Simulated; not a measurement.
Results of a calculation; reference values are marked as such.
U26+, configuration [Kr] 4d10 4f14 5s2 5p4.

Level of theory: non-relativistic Kohn-Sham, TPSS, spin-polarised, spherical densities, point nucleus; open shells are filled with parallel spins first (spin-orbit coupling, left out, can overturn this in heavy ions); meta-GGA in the generalised Kohn-Sham scheme; relativity is left out, which matters for an element this heavy (a radial shooting solver on a logarithmic mesh with Libxc functionals).

Energy parts (eV):
part                       energy
total                  -691118.48
kinetic                 691008.32
electron-nucleus      -1594790.06
Hartree                 223783.97
exchange-correlation    -11120.71

Orbitals (lengths in bohr, moments of r in powers of bohr; <r^-3> diverges for s and p1/2; r(90%) holds 90 % of the orbital's charge):
orbital  occ.  eigenvalue (eV)  r(90%)  <1/r>      <r^2>  <r^-3>
1s up       1        -101180.0  0.0292  91.46  0.0003607       -
1s down     1        -101179.4  0.0292  91.46  0.0003607       -
2s up       1        -18092.79   0.105  21.69   0.005538       -
2s down     1        -18092.57   0.105  21.69   0.005538       -
2p up       3        -17523.06  0.0935  21.73   0.004067   28130
2p down     3        -17522.61  0.0935  21.73   0.004067   28130
3s up       1        -5042.364   0.249  8.550    0.03331       -
3s down     1        -5042.064   0.249  8.550    0.03330       -
3p up       3        -4764.778   0.241  8.512    0.03039    6381
3p down     3        -4764.360   0.241  8.511    0.03039    6381
3d up       5        -4248.958   0.216  8.461    0.02298    1162
3d down     5        -4248.528   0.216  8.461    0.02298    1162
4s up       1        -1740.035   0.515  3.897     0.1478       -
4s down     1        -1739.455   0.515  3.897     0.1477       -
4p up       3        -1611.356   0.519  3.823     0.1480    1672
4p down     3        -1610.684   0.519  3.823     0.1479    1671
4d up       5        -1372.488   0.525  3.679     0.1459   280.6
4d down     5        -1371.723   0.524  3.680     0.1457   280.8
4f up       7        -1042.870   0.522  3.459     0.1343   73.06
4f down     7        -1042.039   0.521  3.461     0.1339   73.17
5s up       1        -814.7713   0.964  1.975     0.5357       -
5s down     1        -809.5508   0.964  1.978     0.5355       -
5p up       3        -759.9857   0.991  1.915     0.5619   507.8
5p down     1        -754.8394   0.992  1.917     0.5622   509.3

The highest occupied level is 5p down at -754.84 eV. The electron density at the nucleus is 5.623e+05 e/bohr^3. Spin moment in Bohr magnetons: 2. The density falls to 0.001 e/bohr^3 at r = 1.56 bohr.

Timing: the run behind this took 0.22 s of wall time on one thread (processor not recorded).
